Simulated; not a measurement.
Results of a calculation; reference values are marked as such.
The actinium ion Ac3.5+, 85.5 electrons, occupied as [Hg] 6p(up 3, down 2.5) (fractional occupations, a model configuration).

Level of theory: scalar-relativistic Kohn-Sham, PBE, spin-polarised, spherical densities, point nucleus (a radial shooting solver on a logarithmic mesh with Libxc functionals).

Energy parts (hartree):
total: -25701.7999
kinetic: 29865.6109
electron-nucleus: -64667.9312
Hartree: 9544.4950
exchange-correlation: -443.9746

Orbitals (lengths in bohr, moments of r in powers of bohr; r(90%) holds 90 % of the orbital's charge):
| orbital | occ. | eigenvalue (hartree) | r(90%) | <1/r> | <r^4> |
|---|---|---|---|---|---|
| 1s up | 1 | -3937.819 | 0.0264 | 116.0 | 2.325e-07 |
| 1s down | 1 | -3937.818 | 0.0264 | 116.0 | 2.325e-07 |
| 2s up | 1 | -727.8041 | 0.0938 | 27.31 | 0.00003237 |
| 2s down | 1 | -727.8038 | 0.0938 | 27.31 | 0.00003237 |
| 2p up | 3 | -611.0205 | 0.0909 | 23.16 | 0.00002864 |
| 2p down | 3 | -611.0200 | 0.0909 | 23.16 | 0.00002864 |
| 3s up | 1 | -182.2825 | 0.228 | 10.09 | 0.001146 |
| 3s down | 1 | -182.2821 | 0.228 | 10.09 | 0.001146 |
| 3p up | 3 | -149.5939 | 0.238 | 8.908 | 0.001339 |
| 3p down | 3 | -149.5934 | 0.238 | 8.908 | 0.001339 |
| 3d up | 5 | -119.8667 | 0.223 | 8.296 | 0.001031 |
| 3d down | 5 | -119.8663 | 0.223 | 8.296 | 0.001031 |
| 4s up | 1 | -46.08485 | 0.483 | 4.385 | 0.02367 |
| 4s down | 1 | -46.08415 | 0.483 | 4.385 | 0.02367 |
| 4p up | 3 | -35.39846 | 0.524 | 3.884 | 0.03252 |
| 4p down | 3 | -35.39773 | 0.524 | 3.884 | 0.03252 |
| 4d up | 5 | -24.17744 | 0.559 | 3.507 | 0.04156 |
| 4d down | 5 | -24.17663 | 0.559 | 3.507 | 0.04155 |
| 4f up | 7 | -12.10572 | 0.590 | 3.154 | 0.05181 |
| 4f down | 7 | -12.10485 | 0.590 | 3.154 | 0.05181 |
| 5s up | 1 | -10.70518 | 1.01 | 1.944 | 0.4559 |
| 5s down | 1 | -10.70333 | 1.01 | 1.944 | 0.4558 |
| 5p up | 3 | -7.48209 | 1.15 | 1.680 | 0.7564 |
| 5p down | 3 | -7.48033 | 1.15 | 1.680 | 0.7557 |
| 5d up | 5 | -3.98725 | 1.40 | 1.373 | 1.669 |
| 5d down | 5 | -3.98434 | 1.40 | 1.374 | 1.662 |
| 6s up | 1 | -2.51027 | 2.23 | 0.8294 | 10.87 |
| 6s down | 1 | -2.49720 | 2.23 | 0.8307 | 10.85 |
| 6p up | 3 | -1.72743 | 2.70 | 0.6780 | 23.05 |
| 6p down | 2.5 | -1.71277 | 2.70 | 0.6778 | 23.20 |

The highest occupied level is 6p down at -46.607 eV. Spin moment in Bohr magnetons: 0.5.

Time and hardware: the run behind this took 0.26 s of wall time on one thread (processor not recorded).
